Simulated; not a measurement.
Values are calculated unless marked as measured or tabulated.
Ionisation ladder of protactinium, from Pa V to Pa XII. Each ion is in the ground configuration listed by NIST, and IE = E(next ion) - E(this ion). Level of theory: scalar-relativistic Kohn-Sham, r2SCAN, spin-polarised, spherical densities, finite nucleus; open shells are filled with parallel spins first (spin-orbit coupling, left out, can overturn this in heavy ions); meta-GGA in the generalised Kohn-Sham scheme; Fermi nuclear charge, rms radius 5.6995 fm (a radial shooting solver on a logarithmic mesh with Libxc functionals).

| species | configuration | E (hartree) | IE, Delta-SCF (eV) | IE, NIST (eV) | kind | error (eV) |
|---|---|---|---|---|---|---|
| Pa V | [Rn] 5f1 | -27191.3823 | 45.013 | 44.3 | theory | +0.713 |
| Pa VI | [Rn] | -27189.7281 | 76.490 | 72 | theory | +4.490 |
| Pa VII | [Hg] 6p5 | -27186.9171 | 88.546 | 85 | theory | +3.446 |
| Pa VIII | [Hg] 6p4 | -27183.6631 | 100.43 | 99 | theory | +1.5 |
| Pa IX | [Hg] 6p3 | -27179.9723 | 118.16 | 111 | theory | +7.2 |
| Pa X | [Hg] 6p2 | -27175.6298 | 131.33 | 137 | theory | -5.7 |
| Pa XI | [Hg] 6p1 | -27170.8036 | 144.21 | 153 | theory | -8.8 |
| Pa XII | [Hg] | -27165.5041 | 189.57 | 187 | theory | +2.6 |

Reference values: NIST Atomic Spectra Database (exp. = measured, semi-emp. = semi-empirical, theory = theoretical value adopted there). Errors are taken from the NIST values before rounding. The ionisation energy per charge of the ion left behind rises most, in proportion, at Pa VI ([Rn]), from 9.003 to 12.748 eV. Open shells are spherical and high-spin; term and fine-structure splittings are not resolved. Spin-orbit splitting is averaged out at the scalar-relativistic level.

Time and hardware: 9 timed runs behind this took 0.31 to 5.4 s of wall time each (median 0.35 s), on one thread (processor not recorded).
